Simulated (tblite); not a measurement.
Species: C4H7N3S.
SMILES: `CN(C)c1cnns1`

Method: GFN2-xTB as coded in tblite; computed harmonic values from a numerical Hessian at the method's own geometry, unscaled. This tight-binding method is rough: wavenumbers can miss measured ones by several per cent, in bad cases by 10 to 20.

Harmonic wavenumbers (cm⁻¹): 63.0, 103.2, 116.2, 145.0, 224.6, 283.5, 362.2, 426.7, 510.5, 527.9, 618.1, 651.6, 723.0, 759.9, 853.0, 958.0, 1048.2, 1085.4, 1109.9, 1117.3, 1137.4, 1244.0, 1284.2, 1340.1, 1410.8, 1417.2, 1424.7, 1467.3, 1473.1, 1473.9, 1482.4, 1541.7, 2917.0, 2922.1, 3008.3, 3020.1, 3026.0, 3029.5, 3156.5.

A = 3560, B = 1458, C = 1051 MHz; mass 129.036 u (most abundant isotopes); point group C1, symmetry number 1.

Q: What is the zero-point energy?

A: ½Σν̃ = 24732 cm⁻¹ = 295.86 kJ/mol.

Q: Entropy at 500 K, 1 bar (ideal gas, RRHO, classical rotation)?

A: Translation 180.22, rotation 125.56, vibration 159.56: S = 465.3 J/(mol K).

Q: And Cp and H(500 K) − H(0)?

A: Cp = 191.76 J/(mol K), of which vibrations give 158.50 (their classical limit is 39 R = 324.3); H(500 K) − H(0) = 57.84 kJ/mol without the zero-point energy, 41.21 from vibrations.

Q: Which modes carry the vibrational entropy at 500 K?

A: 63.0 cm⁻¹: 22.52; 103.2 cm⁻¹: 18.44; 116.2 cm⁻¹: 17.46; 145.0 cm⁻¹: 15.64; 224.6 cm⁻¹: 12.09; 283.5 cm⁻¹: 10.23 J/(mol K); the other 33 give 63.17 together.

Q: What must be added to the electronic energy to get the Gibbs energy at 500 K and 1 bar?

A: ZPE + [H(500 K) − H(0)] − T·S = 295.86 + 57.84 − 232.67 = 121.03 kJ/mol.

Q: Blend soft modes into free rotors: weight 1/[1 + (100 cm⁻¹/ν̃)⁴] for the oscillator and the rest for a rotor with moment μB/(μ + B), μ = h/(8π²ν), B = 10⁻⁴⁴ kg m². What vibrational entropy results?

A: 149.81 J/(mol K) in place of 159.56, which changes −T·S at 500 K by +4.87 kJ/mol.

Hindered rotation and anharmonicity are outside this model. The structure is chiral; the term R ln 2 for an equal mix with its mirror image is left out.

The values belong to the conformer `[CH3:1][N:2]([CH3:3])[c:4]1[cH:5][n:6][n:7][s:8]1`: C1–N2–C4–C5 -17°.
